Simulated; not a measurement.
`PS[CH2][SnH3]` and `NCSP` differ in one atom or group.

PBE0-D4/def2-TZVP geometries, multiplicity 1. Each molecule was computed in one conformer, which needn't be the lowest.

Elements past krypton have def2 core potentials.

```tsv
property	`PS[CH2][SnH3]`
zero-point energy (PBE0-D4/def2-TZVP) / kJ/mol	175.0
LUMO energy (PBE0/def2-TZVPP) / eV	-0.43
size of the dipole moment (ωB97M-V/def2-TZVPP) / D	0.65
HOMO energy (PBE0/def2-TZVPP) / eV	-6.59
ideal-gas entropy at 298 K and 1 bar (rigid rotor, harmonic PBE0-D4/def2-TZVP) / J/(mol·K)	387
size of the dipole moment (PBE/def2-TZVPP) / D	0.58
```

(1) What does the change do to each property? (An estimate is asked.)

Results:

(1) Computed: 
```tsv
property	`NCSP`	shift
zero-point energy (PBE0-D4/def2-TZVP) / kJ/mol	197.4	22.4
LUMO energy (PBE0/def2-TZVPP) / eV	-0.19	0.24
size of the dipole moment (ωB97M-V/def2-TZVPP) / D	0.69	0.04
HOMO energy (PBE0/def2-TZVPP) / eV	-6.78	-0.19
ideal-gas entropy at 298 K and 1 bar (rigid rotor, harmonic PBE0-D4/def2-TZVP) / J/(mol·K)	329	-58
size of the dipole moment (PBE/def2-TZVPP) / D	0.65	0.07
```

With PBE0 the HOMO falls by 0.19 eV and the LUMO rises by 0.24 eV, so the gap widens by about 0.43 eV. PBE moves the HOMO by -0.04 eV and ωB97M-V by -0.29 eV. The zero-point energy changes by 22.4 kJ/mol with -3 modes. Dipoles are sizes alone; their direction can turn. Modes under 60 cm⁻¹, often nearly free rotors, make the harmonic entropy too high.

Positive LUMOs are unbound, so they and the gaps depend on the basis.

Wall-clock times of runs on species here (10 to 11 atoms): PBE0-D4/def2-TZVPP single point (2 runs), 3.9 to 4.5 s each; B97M-V/def2-TZVPP single point (2 runs), 12 to 15 s each; wB97M-V/def2-TZVPP single point (2 runs), 15 to 17 s each; PBE0-D4/def2-TZVP relaxation (2 runs), 41 to 50 s each; PBE0-D4/def2-TZVP vibrational analysis (2 runs), 2.9 to 3.3 min each. They ran on 2 to 4 threads of Arm Neoverse V1. The hosts were shared with other jobs. The program was a development build.
